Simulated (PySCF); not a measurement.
**Stationary points of BrOF**

Method: PBE0 in PySCF with Br def2-TZVP, O def2-TZVP, F def2-TZVP; no relativity; density-fitted integrals.

Relaxations began from a few typed shapes. The search is not exhaustive: other isomers or separated fragments can lie lower, and high-lying points may rest on an excited occupation.

(1) Order these stationary points by electronic energy, lowest first, in kJ/mol from the lowest minimum.
A. singlet Cs: Br–F 1.793 Å, Br–O 1.632 Å; F–Br–O 107.6°
B. singlet C∞v: Br–F 1.913 Å, Br–O 1.682 Å; F–Br–O 180.0°

(2) Which of them are minima?

Answers

(1) A (0.0), B (158.2).

(2) By energy in kJ/mol, 0.0: minimum; 158.2: saddle point, 1 imaginary mode.

Counting electrons, bromine keeps 4 of its valence electrons outside its bonds, so the VSEPR class is AX2E2 and the expected shape is bent; with unlike ligands the computed point group is Cs.

The electron or spin density has lower symmetry than the nuclear frame for the singlet C∞v at 158.2 kJ/mol.

Run times: of two timed runs behind this (inputs of 3 atoms), the shorter needed 13 s of wall time and the longer 17 s, on 4 threads (processor not recorded).
